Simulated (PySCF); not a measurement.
Partial charges of [W(SMe)(CO)5]-

Compound: [W(SMe)(CO)5]-, C6H3O5SW (charge -1 and singlet state).
Cartesian coordinates in Å at the PBE0-D3(BJ)/def2-SVP level; atoms count from 1:
```xyz
16
C6H3O5SW angstrom
W      0.3712    0.3423   -0.6723
S      0.3062    0.3852    1.9323
C     -0.9502   -0.8466    2.3875
H     -1.9441   -0.5983    1.9796
H     -1.0336   -0.8778    3.4867
H     -0.6865   -1.8593    2.0395
C      0.4374    0.3268   -2.6595
O      0.4703    0.3120   -3.8237
C      2.4226    0.3523   -0.5425
O      3.5719    0.3550   -0.4713
C     -1.6813    0.3443   -0.6732
O     -2.8339    0.3508   -0.6646
C      0.3749    2.3970   -0.6096
O      0.3750    3.5477   -0.5692
C      0.3778   -1.7075   -0.5730
O      0.3880   -2.8578   -0.5002
```

Density: PBE0/pcSseg-1 (def2-TZVP on W) (PySCF); schemes: Mulliken and ESP-fitted. Isolated species at its PBE0-D3(BJ)/def2-SVP geometry, gas phase. Atoms past krypton carry effective core potentials; spin–orbit coupling is left out. The pcSseg-1 basis has no diffuse functions, a weakness for an anion.

Q: Atoms with like bonding are taken together and averaged. At which atom do the 2 schemes differ most?

A: At W1: from -0.810 (ESP-fitted) to -0.370 e (Mulliken), 0.440 e apart.

Q: For which atoms does the sign change between the 2 schemes (beyond +0.03 e in one, beyond −0.03 e in another)?

A: For none.

Q: Which atoms carry the highest charge in the Mulliken and ESP-fitted schemes?

A: All schemes agree: Mulliken C9/C11/C13/C15 (+0.262); ESP-fitted C9/C11/C13/C15 (+0.438).

Q: What partial charge does each atom carry?

A: In e; atoms taken as equivalent share a row and are averaged (×n: the atom named and its like, n in all):

| atom | environment | Mulliken | ESP-fitted |
| --- | --- | --- | --- |
| W1 | tungsten bonded to 5 C and S | -0.370 | -0.810 |
| S2 | sulfur bonded to C and W | -0.409 | -0.465 |
| C3 | carbon bonded to S and 3 H | -0.384 | -0.284 |
| H4/H5/H6 | hydrogen on C3 | +0.116 | +0.100 |
| C7 | carbon bonded to O and W | +0.224 | +0.066 |
| O8 | oxygen bonded to C | -0.336 | -0.273 |
| C9/C11/C13/C15 | carbon bonded to O and W | +0.262 | +0.438 |
| O10/O12/O14/O16 | oxygen bonded to C | -0.280 | -0.321 |

Mean size of the charges over all atoms: ESP-fitted 0.327 e, Mulliken 0.265 e. Each set sums to the total charge, -1, to within 0.001 e. The ESP scheme fits charges at the nuclei, held to the total charge, to the electrostatic potential on points at 1.4 to 2.0 times the van der Waals radii. The Mulliken scheme gives each basis function's population to the atom it is centred on and halves the overlap population of two atoms between them.

Some averages cover members that differ in this geometry: C9/C11/C13/C15, ESP-fitted +0.420 to +0.453 e.

Q: Sum the charges by element, for elements with more than one atom.

A: 
```csv
element,atoms,Mulliken,ESP-fitted
C,6,+0.887,+1.532
H,3,+0.349,+0.300
O,5,-1.456,-1.556
```

Q: How many electrons does the Mulliken scheme count on O16?

A: Its own charge is -0.282 e, so Z − q = 8.282.

Run time: the PBE0/pcSseg-1 W:def2-TZVP NMR shielding run behind this (16 atoms in its input) needed 3.9 min of wall time on one thread of AMD EPYC, with a peak memory of 1.5 GiB. The host was shared with other jobs.
